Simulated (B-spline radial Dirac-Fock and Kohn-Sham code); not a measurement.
Level of theory: Dirac-Fock (average of configuration) total-energy differences with a finite nucleus, the Breit interaction including its frequency dependence, and self-energy and vacuum-polarisation corrections; a B-spline atomic structure program. Free atoms and ions in their tabulated ground configurations, energies from the vacuum level.

Q: Order these levels by binding energy, lowest first.
A. Si⁺ 2s
B. Nd⁵⁺ 4f
C. Pm⁷⁺ 5s
D. Dy²⁺ 5s
E. Am 5d5/2
F. Yb⁶⁺ 5s

A: D (71.80 eV), B (73.52 eV), E (116.6 eV), C (137.2 eV), F (146.1 eV), A (172.5 eV).

Q: Order these levels by binding energy, lowest first.
A. Sb⁷⁺ 2p3/2
B. Ra⁵⁺ 3p1/2
C. Os⁶⁺ 3s
D. Ce⁷⁺ 2s
E. Ce²⁺ 2p3/2
F. Pu⁺ 3s

A: C (3153.6 eV), A (4255.2 eV), B (4551.8 eV), E (5739.3 eV), F (5950.1 eV), D (6666.1 eV).

Q: Order these levels by binding energy, lowest first.
A. Ag 3d5/2
B. Se⁴⁺ 3p1/2
C. Bi⁴⁺ 5p1/2
D. Th⁵⁺ 4f7/2
E. Ta³⁺ 4d5/2
F. Yb⁺ 4p3/2

A: C (171.0 eV), B (232.9 eV), E (268.8 eV), F (357.8 eV), A (374.6 eV), D (394.5 eV).

Values without a named source are computed, but for edge energies of neutral atoms, which are taken from tables.
